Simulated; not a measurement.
Correlation energies from several functionals, in hartree. Species: Cn [Rn] 5f14 6d10 7s2; Si2+ [Ne] 3s2; Al+ [Ne] 3s2; B2+ [He] 2s1; Cm+ [Rn] 5f7 7s2. Calculated with a radial shooting solver on a logarithmic mesh with Libxc functionals: non-relativistic Kohn-Sham, PBE, spin-polarised, spherical densities, point nucleus. Every spin shell is full or empty, so the densities are truly spherical. Functionals are evaluated on that one density, not self-consistently.

\begin{tabular}{lrrrrr}
functional & Cn & Si2+ & Al+ & B2+ & Cm+ \\ \hline
PW92 & -12.205 & -0.96769 & -0.93079 & -0.18949 & -10.091 \\
VWN5 & -12.251 & -0.97232 & -0.93519 & -0.19042 & -10.130 \\
PZ & -12.223 & -0.96546 & -0.92838 & -0.18866 & -10.095 \\
Wigner & -6.0869 & -0.62339 & -0.61587 & -0.11104 & -5.0573 \\
PBE & -7.4206 & -0.43306 & -0.42273 & -0.055411 & -6.0119 \\
PBEsol & -8.2425 & -0.51358 & -0.50049 & -0.071135 & -6.7100 \\
LYP & -6.2578 & -0.49749 & -0.48156 & -0.067173 & -5.1890 \\
P86 & -8.2945 & -0.49488 & -0.48060 & -0.057615 & -6.7472 \\
AM05 & -11.581 & -0.87136 & -0.83760 & -0.16577 & -9.5430 \\
OP (B88) & -6.1745 & -0.47894 & -0.46347 & -0.072827 & -5.0955 \\
TPSS & -7.4158 & -0.43777 & -0.42738 & -0.053629 & -6.0098 \\
r2SCAN & -7.4756 & -0.44158 & -0.42958 & -0.053034 & -6.0941 \\
B95 & -9.2860 & -0.51736 & -0.49518 & -0.068225 & -7.5208 \\
Tao-Mo & -7.2921 & -0.39341 & -0.38282 & -0.038441 & -5.8963 \\
\end{tabular}

Cost: 5 timed runs behind this took 0.13 to 0.54 s of wall time each (median 0.18 s), on one thread (processor not recorded).
